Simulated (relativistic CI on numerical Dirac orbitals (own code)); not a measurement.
# What each ingredient does to the levels of Db45+

Base calculation: Dirac-Coulomb-Breit CI, KLI orbitals optimised for each configuration, QED by a radiative potential, unscaled Slater integrals.

Configuration list (outside the closed core [Ar] 3d10 4s2): 4p⁶4d¹⁰4f¹⁴, 4p⁶4d¹⁰4f¹³5s, 4p⁶4d¹⁰4f¹²5s², 4p⁶4d¹⁰4f¹³5p, 4p⁶4d¹⁰4f¹²5s5p, 4p⁶4d¹⁰4f¹³5d, 4p⁶4d⁹4f¹⁴5s, 4p⁶4d¹⁰4f¹²5p², 4p⁶4d¹⁰4f¹²5s5d, 4p⁶4d⁹4f¹³5s², 4p⁶4d¹⁰4f¹³5f, 4p⁶4d¹⁰4f¹²5p5d, 4p⁶4d⁹4f¹³5s5p, 4p⁶4d⁹4f¹⁴5p, 4p⁶4d¹⁰4f¹³6s, 4p⁶4d¹⁰4f¹³5g, 4p⁶4d¹⁰4f¹²5d², 4p⁶4d⁹4f¹³5p², 4p⁶4d⁹4f¹³5s5d, 4p⁶4d⁸4f¹⁴5s², 4p⁶4d¹⁰4f¹³6p, 4p⁶4d⁹4f¹⁴5d, 4p⁵4d¹⁰4f¹³5s², 4p⁶4d¹⁰4f¹³6d, 4p⁶4d⁹4f¹³5p5d, 4p⁵4d¹⁰4f¹⁴5s, 4p⁶4d⁸4f¹⁴5s5p, 4p⁵4d¹⁰4f¹³5s5p, 4p⁶4d¹⁰4f¹³6f, 4p⁶4d⁹4f¹⁴5f, 4p⁶4d¹⁰4f¹³7s, 4p⁶4d⁹4f¹³5d², 4p⁶4d⁸4f¹⁴5p², 4p⁶4d⁸4f¹⁴5s5d, 4p⁶4d¹⁰4f¹³7p, 4p⁵4d¹⁰4f¹⁴5p. Levels of other configurations are missing.

Variants: (1) only the first 3 configurations. Shifts of the energy above 4p⁶4d¹⁰4f¹⁴ ¹S0, in eV, for the lowest level and the first level of each name with at least 55 % of one term (blank where a level changes its place among those of its configuration and J or its character, or is not in the variant):

```
               Level     Base    Δ(1)
     4p⁶4d¹⁰4f¹⁴ ¹S0    0.000   0.000
  4p⁶4d¹⁰4f¹³5s ³F°4  324.422  +0.040
  4p⁶4d¹⁰4f¹³5s ³F°2  350.401  +0.098
   4p⁶4d¹⁰4f¹³5p ³D3  422.301        
   4p⁶4d¹⁰4f¹³5p ³G3  448.424        
   4p⁶4d¹⁰4f¹³5p ³G5  605.594        
   4p⁶4d¹⁰4f¹³5p ³F4  609.724        
   4p⁶4d¹⁰4f¹³5p ³D1  629.571        
  4p⁶4d¹⁰4f¹²5s² ³H6  660.047  +1.277
  4p⁶4d¹⁰4f¹²5s² ³F4  661.897  +1.495
  4p⁶4d¹⁰4f¹²5s² ³P0  681.022  +2.237
  4p⁶4d¹⁰4f¹²5s² ³H5  685.193  +1.266
  4p⁶4d¹⁰4f¹²5s² ³F3  688.226  +1.465
  4p⁶4d¹⁰4f¹²5s² ³P2  694.679  +1.685
  4p⁶4d¹⁰4f¹²5s² ¹I6  696.302  +1.364
  4p⁶4d¹⁰4f¹²5s² ³P1  699.076  +1.836
  4p⁶4d¹⁰4f¹²5s² ³H4  712.417  +1.347
  4p⁶4d¹⁰4f¹²5s² ¹S0  734.071  +2.383
  4p⁶4d¹⁰4f¹³5d ³P°2  751.643        
4p⁶4d¹⁰4f¹²5s5p ³P°0  768.199        
  4p⁶4d¹⁰4f¹³5d ³H°4  780.253        
  4p⁶4d¹⁰4f¹³5d ³F°2  781.598
```

At this charge energies of transitions that change n are usually good to better than 1 %, and those within a shell (Δn = 0) to a few per cent.

Ionisation energy from the two ground configurations alone: base 2350.41 eV.

LS names give the leading component of a level, which can be under half, so a name can repeat, a term be missing and a line seem to break the LS rules.

Of two timed runs behind this, the shorter took 0.17 s of wall time and the longer 6.7 s, on one thread (processor not recorded).
